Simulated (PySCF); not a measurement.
Cards and structures have been mixed up. Pair them.

Structures:
1. `C1COCCO1`
2. `C=C(C)/C=C(\Cl)CC#N`
3. `P[SiH2][AsH2]`
4. `C[CH]([GeH]1[CH2]C[CH2]1)C`

Card P (geometry PBE0-D3(BJ)/def2-SVP):
- Rotational constants A, B, C: 2.447, 0.781, 0.645 GHz
- Static isotropic polarisability (CAM-B3LYP/def2-SVPD): 107.2 au
- HOMO energy (CAM-B3LYP/def2-SVPD): -8.22 eV
- Dipole moment (CAM-B3LYP/def2-SVPD): 4.55 D
- Lowest singlet excitation (TDDFT CAM-B3LYP/def2-SVPD): 5.40 eV (230 nm, f = 0.702)
- Strongest line among the 6 lowest singlet transitions (TDDFT CAM-B3LYP/def2-SVPD): S1 at 5.40 eV (230 nm, f = 0.702)
- Point group: C1

Card Q (geometry PBE0-D3(BJ)/def2-SVP):
* Rotational constants A, B, C: 3.322, 1.239, 1.165 GHz
* Static isotropic polarisability (PBE0/def2-SVPD): 102.7 au
* Isotropic shieldings of nuclei other than C and H, by class (GIAO PBE0/pcSseg-1): 1335 (1 Ge) ppm
* HOMO energy (PBE0/def2-SVPD): -7.22 eV
* 13C chemical shifts (computed TMS as zero) by class (GIAO PBE0/pcSseg-1): 23.9 (1 C), 19.6 (2 C), 19.2 (1 C), 15.6 (2 C) ppm
* Strongest line among the 10 lowest singlet transitions (TDDFT PBE0/def2-SVPD): S4 at 7.11 eV (174 nm, f = 0.099)
* Dipole moment (PBE0/def2-SVPD): 0.67 D

Card R (geometry PBE0-D3(BJ)/def2-SVP):
* Rotational constants A, B, C: 8.911, 1.432, 1.278 GHz
* Static isotropic polarisability (PBE0/def2-SVPD): 92.3 au
* Lowest triplet excitation (Tamm–Dancoff) (TDA PBE0/def2-SVPD): 5.30 eV
* Lowest singlet excitation (TDDFT PBE0/def2-SVPD): 6.17 eV (201 nm, f = 0.004)
* Core binding energies (ΔSCF SCAN, pcX-2 on the ionised atom, pcseg-1 elsewhere, spin-free X2C, 2p3/2 from a spin–orbit splitting computed afterwards within the 2p shell): Si2p3/2 106.7, P2p3/2 136.4, Si1s 1846.4, P1s 2149.9 eV
* Vertical ionisation energy (ΔSCF PBE0/def2-SVPD): 9.40 eV
* HOMO energy (PBE0/def2-SVPD): -7.55 eV

Card S (geometry PBE0-D3(BJ)/def2-SVP):
* Rotational constants A, B, C: 5.149, 4.747, 2.777 GHz
* Static isotropic polarisability (CAM-B3LYP/def2-SVPD): 55.3 au
* Largest of the computed one-bond spin–spin couplings (means over like bonds) (B3LYP/pcJ-1, spin–dipole term left out): 13C–1H +146.1 (×8), 13C–13C +39.0 (×2), 17O–13C +23.1 (×4) Hz
* HOMO energy (CAM-B3LYP/def2-SVPD): -8.47 eV
* Lowest triplet excitation (Tamm–Dancoff) (TDA CAM-B3LYP/def2-SVPD): 6.82 eV

Each SMILES stands for a single optimised conformer of the isolated species, non-relativistic unless stated. Electronic properties by PySCF. NMR classes are plain means over equivalent atoms (diastereotopic ones count apart unless rotation or inversion swaps them), as if these changed places fast.

Task: Which card belongs to which structure?

Result: P = 2, Q = 4, R = 3, S = 1. What ties each card to its structure:
- 1 (card S), C4H8O2, monoisotopic mass 88.1 u, 6 heavy atoms: an asymmetric top with C = 2.777 GHz, the highest such constant on the cards; polarisability 55.3 au for 48 electrons.
- 2 (card P), C7H8ClN, monoisotopic mass 141.0 u, 9 heavy atoms: an asymmetric top with C = 0.645 GHz, the lowest such constant on the cards; polarisability 107.2 au for 74 electrons; dipole 4.55 D.
- 3 (card R), AsH6PSi, monoisotopic mass 139.9 u, 3 heavy atoms: core lines of P and Si; an asymmetric top with C = 1.278 GHz; polarisability 92.3 au for 68 electrons.
- 4 (card Q), C6H14Ge, monoisotopic mass 160.0 u, 7 heavy atoms: 6 C in 4 classes; the least shielded carbon (23.9 ppm) is a four-membered-ring carbon; an asymmetric top with C = 1.165 GHz; polarisability 102.7 au for 82 electrons; dipole 0.67 D. NMR values of atoms bound to Ge lack the spin–orbit term that these neighbours bring.

Timing: 11 timed runs behind this (inputs of 9 to 21 atoms) took 12 s to 7.4 min of wall time each (median 38 s), on one thread of Intel Xeon 6975P-C (where recorded). Among them: B3LYP/pcJ-1 indirect spin-spin coupling (14 atoms), 22 s; PBE0/pcSseg-1 NMR shielding (21 atoms), 54 s; TDDFT CAM-B3LYP/def2-SVPD (2 runs, 14 to 17 atoms), 38 to 90 s each; PBE0-D3(BJ)/def2-SVP geometry optimisation (4 runs, 9 to 21 atoms), 12 s to 3.5 min each; TDDFT PBE0/def2-SVPD (2 runs, 9 to 21 atoms), 38 s to 7.4 min each. Each time covers all that its run computed. Some hosts were shared with other jobs.
